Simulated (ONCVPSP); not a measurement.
# Building the ONCV potential for scandium (Sc) (PBE, fully relativistic).

```json
{
 "Element": "Sc",
 "Generator": "ONCVPSP 4.0.1",
 "Type": "optimised norm-conserving Vanderbilt (ONCV)",
 "Functional": "PBE",
 "Relativity": "fully relativistic",
 "Frozen core": "[Ar]",
 "Valence charge": "3",
 "Reference configuration": "3d1 4s2",
 "Partial waves": "4s: rc 3.20 bohr, ncon 4, nbas 7, qcut 1.6 1/bohr, 3 projectors, debl 3.4 Ha; p scattering state at 0.29 Ha: rc 2.70 bohr, ncon 4, nbas 6, qcut 2.6 1/bohr, 2 projectors, debl 3.3 Ha; 3d: rc 2.00 bohr, ncon 4, nbas 9, qcut 6.5 1/bohr, 1 projector",
 "Local potential": "polynomial inside 1.70 bohr (lpopt 5, dvloc0 6 Ha)",
 "Core correction": "Teter function, fcfact 6, rcfact 1.05"
}
```

Open shells are filled in proportion to 2j + 1.

All-electron outer shells of the reference configuration (PBE, scalar-relativistic, ld1.x):

| shell | level (eV) | outermost node (bohr) | outermost maximum (bohr) |
| --- | --- | --- | --- |
| 3p | -33.63 | 0.39 | 0.97 |
| 4s | -4.18 | 1.33 | 3.14 |
| 3d | -3.23 | – | 1.10 |

(1) Does this generation succeed?

## Answers

(1) No. ONCVPSP 4.0.1 stopped with "test_data: must have ncon+3 <= nbas <= ncon+5, l= 1": the input breaks a rule of the program on the basis size: nbas must lie between ncon + 3 and ncon + 5.

The ONCVPSP run behind this lasted 0.01 s of wall time on one thread (processor not recorded).
